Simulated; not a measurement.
Reaction (formal loss of a carbene): `C[Si](O)(Cl)Cl` → `[CH2]` (triplet) + `O[SiH](Cl)Cl`

Calculated with an electronic-structure code (gas phase, PBE0-D4/def2-TZVP geometries, no zero-point term in ΔE). CBS: MP2 limit from def2 TZ/QZ plus the TZ coupled-cluster correction, frozen cores. This one scheme is used for every species. Functionals use def2-TZVPP. HSE06 is defined as in plane-wave codes. Triplets are unrestricted, without spin–orbit coupling. Each species was taken in one conformer, which may not be the lowest.

CCSD(T)/CBS gives +494.0 kJ/mol.

Question: Another level gave +493.4 kJ/mol. Which?
A. HSE06-D4/def2-TZVPP
B. LC-ωPBE/def2-TZVPP
C. r2SCAN/def2-TZVPP
D. B97M-V/def2-TZVPP

Answer: A. HSE06-D4 493.4, LC-ωPBE 483.9, r2SCAN 473.0, B97M-V 499.8 kJ/mol.

Largest T1 diagnostic among the species: 0.011.

At CCSD(T), def2-SVP lies −26.9 kJ/mol from the extrapolated value and def2-TZVPP −12.3 kJ/mol. From r2SCAN to r2SCAN0 (25 % exact exchange), in def2-TZVPP and without D4, ΔE moves by −4.4 kJ/mol.

CCSD(T)/CBS has its own doubt, a few kJ/mol and more with outer-core shells, so smaller differences from it don't rank the levels.

Wall times of runs on species here: CCSD(T)/def2-TZVPP single point (3 runs), 1 s to 2.5 min each. They ran on 2 to 4 threads of AMD EPYC 7R13 or Arm Neoverse V1 (where recorded), plus one NVIDIA H100 GPU for one of the runs. Some shared hosts and GPUs; development build.
